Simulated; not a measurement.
CH$_{6}$ClNSi, closed shell: at a first-order saddle point.

The input file, in.yaml:

```yaml
crystal:
  periodic: [false, false, false]
  atoms:
    - {symbol: Si, position_ang: [-0.641024, 0.061071, -1.564774]}
    - {symbol: Cl, position_ang: [1.031779, 0.100984, -2.823956]}
    - {symbol: H, position_ang: [-1.407335, 0.878102, -0.375499]}
    - {symbol: N, position_ang: [-0.165827, 0.556298, 0.140481]}
    - {symbol: C, position_ang: [0.363214, -0.263179, 1.228221]}
    - {symbol: H, position_ang: [-0.831883, -1.398235, -1.299622]}
    - {symbol: H, position_ang: [0.158094, 1.516450, 0.184555]}
    - {symbol: H, position_ang: [-0.136872, -1.230324, 1.216407]}
    - {symbol: H, position_ang: [0.191902, 0.206716, 2.198439]}
    - {symbol: H, position_ang: [1.437852, -0.427783, 1.095748]}
basis:
  gaussian: {orbitals: def2-TZVPP}
hamiltonian: {xc: {name: wB97M-V}}
```

Command:

```bash
dft run in.yaml --threads 4 --pin off --events-out ev --progress --plain --max-ram 9574MiB
```

The run's output:

```
Functional definition: wB97M-V
  name "wB97M-V"
  cite "Mardirossian & Head-Gordon, J. Chem. Phys. 144, 214110 (2016) doi:10.1063/1.4952647"
  cite "Becke, J. Chem. Phys. 107, 8554 (1997) doi:10.1063/1.475007"
  cite "Vydrov & Van Voorhis, J. Chem. Phys. 133, 244103 (2010) doi:10.1063/1.3521275"
  # Of w^i u^j: cxij and so on, Table III.
  parameter omega = 0.3/bohr
  parameter cx = 0.15
  parameter cx01 = 1.007
  parameter cx10 = 0.259
  parameter css00 = 0.443
  parameter css04 = -1.437
  parameter css10 = -4.535
  parameter css20 = -3.390
  parameter css43 = 4.278
  parameter cos00 = 1.000
  parameter cos10 = 1.358
  parameter cos20 = 2.924
  parameter cos21 = -8.812
  parameter cos60 = -1.390
  parameter cos61 = 9.142
  parameter b = 6.0
  parameter c = 0.01
  gx(w, u) = 1 - cx + cx01*u + cx10*w
  gss(w, u) = css00 + css04*u^4 + css10*w + css20*w^2 + css43*w^4*u^3
  gos(w, u) = cos00 + cos10*w + (cos20 + cos21*u)*w^2 + (cos60 + cos61*u)*w^6
  exchange = spin_sum(e_x_unif_sr(omega)*gx(b97_w, b97_u_x)) + cx*exact_x_sr(omega) + exact_x_lr(omega)
  correlation = spin_sum(e_c_pw_mod_same_spin*gss(b97_w, b97_u_same))
      + integral(e_c_pw_mod_opposite_spin*gos(b97_w_opposite, b97_u_opposite)) + vv10(b, c)
1290 factors; their error is unknown
288 factors; integrals over basis functions are off by at most 2.9e-5 eV
mean field evaluation 1: about -23018.4420 eV, gradient 4.7e1 eV
mean field evaluation 2: about -23016.7391 eV, gradient 5.6e1 eV
mean field evaluation 4: about -23023.1644 eV, gradient 2.3e0 eV
mean field evaluation 8: about -23023.1878 eV, gradient 5.9e-2 eV
mean field evaluation 16: about -23023.1988 eV, gradient 1.2e-4 eV
mean field -23023.19877331 eV, -846.0869492343 hartree, gradient 7.4e-5 eV, S^2 0.000000; 0 other end points of the search recorded, 0 dependent functions left out
reference -23023.19882124 eV, -846.0869509958 hartree; 25, 25 occupied and 205, 205 virtual orbitals, 1290 factors
Total energy: -23023.19882124 eV, -846.0869509958 hartree
```

The lines “mean field evaluation” count trial sets of orbitals through the whole run, from several starts and some on an approximate energy, so they need not fall steadily or lie above the final value.

The run took about 7.5 s on 4 CPU threads of an Arm Neoverse V1 (shared host).
